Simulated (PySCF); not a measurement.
Bonds: Ga1-N2 2.140 Å, N2-C3 1.152 Å, C3-C4 1.447 Å. Ga1 carries H8, H9, H10; C4 carries H5, H6, H7.

Geometry: PBE0-D3(BJ)/def2-SVP; GIAO absolute shieldings from PySCF 2.14, gas phase, non-relativistic, averaged over equivalent atoms.

At B3LYP/pcSseg-1 (pcSseg-2 on Ga) (144 basis functions, 26 s wall time on 1 thread of an Intel Xeon, shared host):
```csv
atoms,σ (ppm)
Ga1,1519.2
N2,6.8
C3,56.4
C4,178.4
H8/H9/H10,27.06
H5/H6/H7,29.28
```

Estimate the result of repeating the calculation with PBE0/pcSseg-1 (pcSseg-2 on Ga).

Results:


| atoms | σ at PBE0/pcSseg-1 (pcSseg-2 on Ga) | change |
| --- | --- | --- |
| Ga1 | 1541.3 | +22.1 |
| N2 | 11.0 | +4.2 |
| C3 | 60.1 | +3.7 |
| C4 | 183.0 | +4.6 |
| H8/H9/H10 | 26.92 | -0.14 |
| H5/H6/H7 | 29.16 | -0.12 |

The largest change is at Ga1 (Ga bonded to N, 3 H). Cost: 144 basis functions, 57 s wall time (43 s CPU) on 1 thread of an Intel Xeon, shared host.

Relativistic effects, spin–orbit coupling among them, are left out; they matter for Ga and for the light atoms bonded to it.
